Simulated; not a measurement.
A set of 12 reactions (ligand exchange), with CCSD(T)/CBS values in kJ/mol:

| reaction | ΔE |
| --- | --- |
| `O=C(O)O[SiH3]` + `[NH2][Al]([OH])[F]` → `[NH2][Al]([F])[O][SiH3]` + `O=C(O)O` | -30.4 |
| `[BH2][AlH][O]C` + NH₃ → `C[O][AlH][NH2]` + BH₃ | -121.4 |
| `[SiH3]OC[SiH2]S` + `OCS` → `OCS[SiH2]S` + `CO[SiH3]` | -86.4 |
| `O[SiH](S)Cl` + NH₃ → `N[SiH](O)Cl` + H₂S | -6.6 |
| `CS[SiH2]BCl` + H₂Se → `ClB[SeH]` + `CS[SiH3]` | -95.7 |
| `N[SiH](O)S[SiH3]` + `OBN[SiH3]` → `OBN([SiH3])[SiH3]` + `N[SiH](O)S` | 15.2 |
| `FB1CC1[SiH3]` + `O[Si]Br` → `[SiH3]O[Si]Br` + `FB1CC1` | -81.7 |
| `O[SiH2]C[SiH](O)F` + H₂Te → `O[SiH2][TeH]` + `C[SiH](O)F` | -40.0 |
| `C=[CH][GaH][Cl]` + `N=C=O` → `O=C=[N][GaH][Cl]` + `C=C` | -80.8 |
| `N=C([SiH3])Cl` + `N=C(O)F` → `N=C(F)O[SiH3]` + `N=CCl` | -58.1 |
| `[F][GeH2][C]1=CC1` + `N=C[SiH3]` → `[F][GeH2]/[N]=C/[SiH3]` + `C1=CC1` | -1.1 |
| `O[SiH]([SiH3])N[SiH3]` + `NC(N)O` → `NC(O)N[SiH3]` + `O[SiH2]N[SiH3]` | -54.2 |

Computed with an electronic-structure code on PBE0-D4/def2-TZVP structures; ΔE is electronic, products minus reactants. CCSD(T)/CBS is the MP2 limit (def2-TZVPP, def2-QZVPP) plus CCSD(T) − MP2 in def2-TZVPP, frozen cores. This one scheme is used for every species. Functionals use def2-TZVPP. B3LYP here is the variant with VWN-RPA as its local correlation; programs differ in this. def2 core potentials past Kr. For Br, Ga, Ge, Se, Te outer-core shells are correlated without core-valence functions, which leaves a few kJ/mol of doubt a bond. Scalar relativity is left out up to krypton. Each species was taken in one conformer, which may not be the lowest.

(1) Give the mean, mean absolute and largest difference (level minus CCSD(T)/CBS, kJ/mol) for: r2SCAN-D4, B3LYP-D4, ωB97X-V, ωB97M-V, PBE, PBE0, B3LYP, CCSD/def2-TZVPP, CCSD(T)/def2-TZVPP, HF/def2-QZVPP, MP2/def2-QZVPP, SCS-MP2/def2-QZVPP, HF/CBS(def2), MP2/CBS(def2). (Best estimate.)

The largest T1 diagnostic in the set is 0.018, for `N=C=O` (customary mark 0.02).

CCSD(T)/CBS is a level of theory with its own doubt, and the functionals carry their triple-zeta basis error, so these figures describe this set and don't rank the functionals.

Answers

(1) The program gave:
| level | mean | mean absolute | largest |
| --- | --- | --- | --- |
| r2SCAN-D4 | 1.0 | 3.3 | 6.5 |
| B3LYP-D4 | -0.2 | 2.2 | -4.4 |
| ωB97X-V | 0.9 | 2.1 | 5.3 |
| ωB97M-V | 0.3 | 2.0 | 6.6 |
| PBE | 6.4 | 8.5 | 18.9 |
| PBE0 | 3.7 | 5.6 | 12.4 |
| B3LYP | -1.4 | 2.5 | -4.8 |
| CCSD/def2-TZVPP | -1.1 | 4.0 | 7.2 |
| CCSD(T)/def2-TZVPP | 0.1 | 2.3 | 7.5 |
| HF/def2-QZVPP | -10.4 | 12.3 | -22.7 |
| MP2/def2-QZVPP | -3.2 | 3.7 | -10.7 |
| SCS-MP2/def2-QZVPP | -4.2 | 4.4 | -11.7 |
| HF/CBS(def2) | -10.5 | 12.4 | -22.8 |
| MP2/CBS(def2) | -3.0 | 4.1 | -10.6 |

Wall times of runs on species here (3 to 14 atoms): PBE0-D4/def2-TZVPP single point (47 runs), 0.25 to 9.6 s each on 2 to 4 threads, plus one NVIDIA H100 GPU for 2 of the runs; B97M-V/def2-TZVPP single point (39 runs), 0.55 to 22 s each on 2 to 4 threads; MP2/def2-QZVPP single point (36 runs), 6 to 57 s each on 2 to 4 threads, plus one NVIDIA H100 GPU for 2 of the runs; PBE0-D4/def2-TZVP vibrational analysis (38 runs), 1.5 s to 4.9 min each on 2 to 4 threads. They ran on various AMD EPYC, Arm Neoverse and Intel Xeon processors (where recorded). Some hosts and some GPUs were shared, and the program was a development build.
